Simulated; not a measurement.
Reaction (isomerisation): `[SiH3][SiH2]C[SeH]` → `[SiH3]C[Se][SiH3]`

Isolated molecules relaxed with PBE0-D4/def2-TZVP; ΔE leaves out vibrations. CBS: MP2 limit from def2 TZ/QZ plus the TZ coupled-cluster correction, frozen cores. Functionals use def2-TZVPP. For Se outer-core shells are correlated without core-valence functions, which leaves a few kJ/mol of doubt a bond. Scalar relativity is left out up to krypton. One conformer a species, not always the lowest.

```json
{"level": "ωB97M-V", "ΔE (kJ/mol)": "-55.9"}
{"level": "PBE", "ΔE (kJ/mol)": "-44.2"}
```

**Question.** What does CCSD(T)/CBS give? (An estimate is asked.)

**Answer.** The program gave: -55.7 kJ/mol. The listed levels differ from it by -0.2, 11.5 kJ/mol.

Largest T1 diagnostic among the species: 0.011.

From PBE to PBE0 (25 % exact exchange), in def2-TZVPP and without D4, ΔE moves by −3.5 kJ/mol. In def2-TZVPP, CCSD(T) changes the Hartree–Fock value by +12.3 kJ/mol (the triples alone add +0.8 kJ/mol) and MP2 changes it by +3.5 kJ/mol.

CCSD(T)/CBS has its own doubt, a few kJ/mol and more with outer-core shells, so smaller differences from it don't rank the levels.

Wall-clock times of runs on species here (12 atoms): PBE0-D4/def2-TZVPP single point (2 runs), 1.6 to 4.4 s each; CCSD(T)/def2-TZVPP single point (2 runs), 68 s to 3.4 min each. They ran on 4 threads of AMD EPYC 7B13 or AMD EPYC 9R45. The hosts were shared, and the program was a development build.
